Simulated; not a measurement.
## A basis-limit estimate, worked out

An elementary step of CH7AlO2, closed shell (CH₅AlO ([CH3][AlH][OH]) + H₂O → CH₅AlO₂ ([CH3][Al]([OH])[OH]) + H₂; bonds formed: H2–H5; dative contacts that become bonds: Al1–O6; bonds broken: Al1–H2, H5–O6). “Start” is the structure reached by relaxing down from the saddle towards the reactants; PBE0-D4/def2-TZVP structures. The saddle:

```
11
angstrom
Al -0.1998 0.0221 -0.2398
H 0.6547 0.7927 -1.5940
C 0.9753 -1.0161 0.9026
O -1.7598 -0.4552 -0.7384
H 0.2521 1.5943 -0.9871
O -0.3139 1.8546 0.0531
H 1.8914 -0.4667 1.1366
H 0.4897 -1.2668 1.8510
H 1.2712 -1.9584 0.4317
H -2.0831 -1.3527 -0.7159
H -1.1778 2.2522 -0.0999
```

Basis: def2-TZVPP and def2-QZVPP; cores frozen in the correlated methods.

Energies in eV:

| quantity | saddle | start |
| --- | --- | --- |
| Hartree–Fock, triple zeta (X = 3) | -11802.28649 | -11803.36922 |
| Hartree–Fock, quadruple zeta (X = 4) | -11802.75682 | -11803.83059 |
| MP2 correlation, X = 3 | -21.48921 | -21.07142 |
| MP2 correlation, X = 4 | -23.09831 | -22.68068 |
| CCSD(T) correlation, X = 3 | -23.01757 | -22.66084 |

(1) Work out the barrier at the basis limit: extrapolate Hartree–Fock as E(X) = E∞ + A exp(−7.88 √X) and the MP2 correlation as E(X) = E∞ + B X^−2.97 (the exponents that Neese and Valeev fitted for def2-TZVPP and QZVPP), then add CCSD(T) − MP2 in triple zeta.

The T1 diagnostic stays at or below 0.012.

## Answers

(1) Each step is linear, so take the differences first (saddle − start): Hartree–Fock 1.08273 (X = 3) and 1.07377 (X = 4); MP2 correlation -0.41779 and -0.41763; CCSD(T) correlation -0.35673.
Two points give E∞ = E(4) + w [E(4) − E(3)], with w = 1/(exp(7.88 (2 − √3)) − 1) = 0.1377 for Hartree–Fock and w = 1/((4/3)^2.97 − 1) = 0.7407 for the correlation.
Hartree–Fock: 1.07377 + 0.1377 × (-0.00896) = 1.0725 eV.
MP2 correlation: -0.41763 + 0.7407 × 0.00016 = -0.4175 eV.
CCSD(T) − MP2: -0.35673 − (-0.41779) = 0.0611 eV.
Sum: 1.0725 + (-0.4175) + 0.0611 = 0.7161 eV, or 16.51 kcal/mol. Plain CCSD(T) in triple zeta gives 0.7260 eV, so the larger basis shifts the result by -0.0099 eV.

The step is the kind of ligand exchange by which a precursor binds to a hydroxyl group, or is hydrolysed, in atomic layer deposition of oxides.

Labels in which every atom is bracketed show which atoms are joined, not bond orders.

For scale, one of the runs: CCSD(T)/def2-TZVPP, 233 basis functions, launched by `dft run in.yaml --threads 4 --pin off --events-out ev --progress --plain --max-ram 9574MiB`. The run took 89 s on 4 CPU threads of an Arm Neoverse V1 (shared host), with 4.2 GiB of host memory at its peak.
